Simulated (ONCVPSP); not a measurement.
Pseudopotential generation for bismuth: ONCV, LDA (Perdew-Wang 92), scalar-relativistic.

ONCVPSP 4.0.1 input, shortened (lines: element, Z, core and valence counts, functional; n l f; lmax; l rc ep ncon nbas qcut; lloc lpopt rc5 dvloc0; l nproj debl; icmod fcfact rcfact), LDA (Perdew-Wang 92), scalar-relativistic:

```
  Bi 83.00   13    2  -001012      upf
    1    0    2.00
    2    0    2.00
    2    1    6.00
    3    0    2.00
    3    1    6.00
    3    2   10.00
    4    0    2.00
    4    1    6.00
    4    2   10.00
    4    3   14.00
    5    0    2.00
    5    1    6.00
    5    2   10.00
    6    0    1.75
    6    1    3.25
    2
    0    1.80    0.00    4    6    3.10
    1    2.55    0.00    5   10    2.90
    2    1.90    0.36    3    6    5.10
    4    5    1.40   -1.00
    0    2    1.40
    1    2    4.00
    2    2    3.20
    0    0.00    0.00
```

Task: Does the generator finish with these settings?

Result: No. ONCVPSP 4.0.1 stopped with "test_data: must have ncon+3 <= nbas <= ncon+5, l= 0": the input breaks a rule of the program on the basis size: nbas must lie between ncon + 3 and ncon + 5.

Timing: the ONCVPSP run behind this lasted 0.01 s of wall time on one thread (processor not recorded).
